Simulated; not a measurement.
The numbers below are computed, except where a source is named.
Species: the francium ion Fr+. Configuration: [Hg] 6p5 6d1 (not the ground configuration).

Code: a radial shooting solver on a logarithmic mesh with Libxc functionals. Model: scalar-relativistic Kohn-Sham, r2SCAN, spin-polarised, spherical densities, finite nucleus; open shells are filled with parallel spins first (spin-orbit coupling, left out, can overturn this in heavy ions); meta-GGA in the generalised Kohn-Sham scheme; Fermi nuclear charge, rms radius 5.6951 fm.

Energy parts (eV):
total: -659893.81
kinetic: 759130.13
electron-nucleus: -1656278.93
Hartree: 248903.64
exchange-correlation: -11648.65

Orbitals (lengths in bohr, moments of r in powers of bohr; r(max) is where P^2 peaks; r(90%) holds 90 % of the orbital's charge):
orbital,occ.,eigenvalue (eV),r(max),<r^4>,r(90%)
1s up,1,-101437.1,0.008953,2.627e-07,0.0273
1s down,1,-101437.1,0.008953,2.627e-07,0.0273
2s up,1,-18598.18,0.05251,0.00003692,0.0970
2s down,1,-18598.16,0.05251,0.00003692,0.0970
2p up,3,-15725.70,0.04426,0.00003198,0.0935
2p down,3,-15725.67,0.04426,0.00003198,0.0935
3s up,1,-4607.784,0.1482,0.001308,0.235
3s down,1,-4607.768,0.1482,0.001308,0.235
3p up,3,-3795.009,0.1496,0.001506,0.245
3p down,3,-3794.988,0.1496,0.001506,0.245
3d up,5,-3025.708,0.1222,0.001161,0.230
3d down,5,-3025.681,0.1222,0.001161,0.230
4s up,1,-1129.482,0.3316,0.02738,0.501
4s down,1,-1129.438,0.3316,0.02738,0.501
4p up,3,-862.3979,0.3516,0.03722,0.541
4p down,3,-862.3555,0.3516,0.03722,0.541
4d up,5,-571.1286,0.3560,0.04831,0.580
4d down,5,-571.0789,0.3560,0.04830,0.580
4f up,7,-255.5234,0.3150,0.06440,0.621
4f down,7,-255.4664,0.3150,0.06437,0.621
5s up,1,-234.2374,0.7050,0.5652,1.06
5s down,1,-234.0917,0.7051,0.5658,1.06
5p up,3,-155.4616,0.7825,0.9467,1.21
5p down,3,-155.3559,0.7827,0.9461,1.21
5d up,5,-67.6148,0.9056,2.346,1.52
5d down,5,-67.4687,0.9057,2.311,1.52
6s up,1,-37.6659,1.583,17.67,2.52
6s down,1,-36.7406,1.576,17.25,2.51
6p up,3,-20.7005,1.918,44.41,3.18
6p down,2,-19.4324,1.905,43.00,3.16
6d up,1,-5.4630,2.975,484.1,5.83

The highest occupied level is 6d up at -5.463 eV. The spin density at the nucleus is -15.47 e/bohr^3 (1s -1.03, 2s 0.23, 3s 0.71, 4s 1.01, 5s 2.45, 6s -18.83). The electron density at the nucleus is 4.457e+06 e/bohr^3 (large components only). Summed over all electrons, <r^2> = 74.95 bohr^2, which gives a Langevin (diamagnetic) susceptibility term of -59.4 x 10^-6 cm^3/mol. The density falls to 0.001 e/bohr^3 at r = 4.55 bohr. Spin moment in Bohr magnetons: 2.

The calculation behind this needed 0.27 s on one thread (processor not recorded).
